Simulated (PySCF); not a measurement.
A survey of ¹⁹F NMR shifts

Fast rotation and ring inversion assumed for equivalent nuclei, no solvent, non-relativistic, single conformer. GIAO PBE0/pcSseg-1 shieldings; geometry: GFN2-xTB; PySCF 2.14.0 with density-fitted response routines.

Shieldings were converted by a linear fit to measured shifts: ¹⁹F: δ = 146.13 − 0.903σ +14.6 on sp3 carbon (rms 6.0 ppm, 223 shifts, 7.0 ppm with the 5 outliers that the fit left out vs CFCl3, solution or neat liquid). Occasional misses reach two or three times the rms, and more in compound classes unlike the fitted ones.

(1) Give the ¹⁹F shifts of `O=S(=O)(Cl)[C@@H](F)CF`, `C=C(F)C#CC=O`.

(2) Order these by ¹⁹F shift, lowest first.
A. C=C(CC)CCF
B. C=CC/P=C(\F)C(C)C
C. COC([SiH3])([SiH3])CCF
D. C#CC(=O)/C=C/F

Answers

(1) 
| compound | environment | δ (ppm) |
| --- | --- | --- |
| [O:1]=[S:2](=[O:3])([Cl:4])[C@@H:5]([F:6])[CH2:7][F:8] | F6: fluorine on an sp3 carbon | -171.0 |
| [O:1]=[S:2](=[O:3])([Cl:4])[C@@H:5]([F:6])[CH2:7][F:8] | F8: fluorine on an sp3 carbon | -232.2 |
| C=C(F)C#CC=O | vinylic fluorine | -96.4 |

(2) C (-223.8 ppm, fluorine on an sp3 carbon), A (-213.4 ppm, fluorine on an sp3 carbon), D (-101.7 ppm, vinylic fluorine), B (-16.8 ppm, fluorine bonded to C).

Cost: 6 timed runs behind this (PBE0/pcSseg-1 NMR shielding; inputs of 10 to 21 atoms) took 9.3 to 72 s of wall time each (median 23 s), on one thread of Arm Neoverse N1 or Arm Neoverse V2. The hosts were shared, so the times are rough.
